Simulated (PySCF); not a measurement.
From one molecule to another.

First species: C5H12OSSi.
SMILES: `S1C[Si](CC)(OC)C1`

Second species: C₅H₁₃PSSi.
SMILES: `CP1(=S)CC[SiH2]CC1`

Levels: PBE0/pcSseg-1 for HOMO energy, LUMO energy and HOMO–LUMO gap. Geometries: GFN2-xTB. All species are isolated and taken at one optimised geometry, non-relativistic unless stated. Electronic properties by PySCF.

The conformers computed, where there is a choice (atom-mapped SMILES and torsion angles):
- `[CH3:1][CH2:2][Si:3]1([O:4][CH3:5])[CH2:6][S:7][CH2:8]1`: C1–C2–Si3–O4 -169°, C2–Si3–O4–C5 -37°

The conformers of `CP1(=S)CC[SiH2]CC1` aren't listed.

| property | column X | column Y |
| --- | --- | --- |
| HOMO energy | -6.05 eV | -6.41 eV |
| LUMO energy | 0.48 eV | 0.69 eV |
| HOMO–LUMO gap | 6.53 eV | 7.10 eV |

Problem. Which column belongs to which species?

Solution. Column X is the first species and column Y the second. The first has 20 atoms and 80 electrons, the second 21 and 88.

Problem. How does each property change from the first species to the second?

Solution. HOMO energy -0.36 eV; LUMO energy +0.21 eV; HOMO–LUMO gap +0.57 eV.

Time and hardware: of two timed runs behind this (PBE0/pcSseg-1 NMR shielding; inputs of 20 to 21 atoms), the shorter took 93 s of wall time and the longer 1.8 min, on one thread of Arm Neoverse N1 (where recorded). Some hosts were shared with other jobs, which can slow a run.
